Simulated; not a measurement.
Reactions of `[CH3][SnH2][SiH3]`.

Calculated with an electronic-structure code (gas phase, PBE0-D4/def2-TZVP geometries, no zero-point term in ΔE). CBS: MP2 limit from def2 TZ/QZ plus the TZ coupled-cluster correction, frozen cores. This one scheme is used for every species. Functionals use def2-TZVPP. B3LYP here is the variant with VWN-RPA as its local correlation; programs differ in this. No spin–orbit coupling; open shells (•) take unrestricted orbitals. Elements past krypton have def2 core potentials. For Sn outer-core shells are correlated without core-valence functions, which leaves a few kJ/mol of doubt a bond. Each species was taken in one conformer, which may not be the lowest.

| reaction | B3LYP-D4 (kJ/mol) | MP2/CBS(def2) (kJ/mol) | HF/CBS(def2) (kJ/mol) | CCSD(T)/CBS(def2) (kJ/mol) |
| --- | --- | --- | --- | --- |
| `[CH3][SnH2][SiH3]` + `OC1[SiH2]S1` → `[SiH3]OC1[SiH2]S1` + `[CH3][SnH3]` | -53 | -52 | -70 | -49 |
| `[CH3][SnH2][SiH3]` + `[OH][Sn][SH]` → `C[S][Sn][OH]` + `[SiH3][SnH3]` | 37 | 47 | 41 | 44 |
| `[CH3][SnH2][SiH3]` + `[OH]`• → `[CH3][SnH][SiH3]`• + H₂O | -191 | -221 | -120 | -195 |
| `[CH3][SnH2][SiH3]` + `CC(N)O` → `[CH3][SnH2][SiH2]O` + `CCN` | -119 | -127 | -124 | -120 |
| `[CH3][SnH2][SiH3]` + `Cl[SiH]1BCN1` → `[CH3][SnH2][SiH2]Cl` + `B1CN[SiH2]1` | 26 | 25 | 23 | 25 |
| `[CH3][SnH2][SiH3]` + `CS[SiH2]O` → `[CH3][SnH2][SiH2]O` + `CS[SiH3]` | 26 | 27 | 25 | 27 |
| `[CH3][SnH2][SiH3]` + H₂ → `[CH3][SnH3]` + SiH₄ | 6 | 17 | -23 | 11 |
| `[CH3][SnH2][SiH3]` + `C[Si]1(F)CS1` → `F[Si]1([SiH3])CS1` + `[CH3][SnH2][CH3]` | 50 | 50 | 55 | 48 |
| `[CH3][SnH2][SiH3]` + `FC[SiH](F)S` → `[CH3][SnH2][SiH2]F` + `FC[SiH2]S` | 24 | 25 | 20 | 25 |

Largest T1 diagnostic: 0.017, for `[OH][Sn][SH]`.

Wall times of runs on species here (2 to 12 atoms): PBE0-D4/def2-TZVPP single point (26 runs), 0.05 to 6.5 s each; B3LYP-D4/def2-TZVPP single point (26 runs), 0.1 to 7.5 s each; PBE0-D4/def2-TZVP relaxation (26 runs), 0.15 to 54 s each; CCSD(T)/def2-TZVPP single point (26 runs), 0.1 s to 6 min each; PBE0-D4/def2-TZVP vibrational analysis (20 runs), 0.15 s to 4.1 min each. They ran on 2 to 4 threads of various AMD EPYC, Arm Neoverse and Intel Xeon processors (where recorded). Some hosts were shared, and the program was a development build.
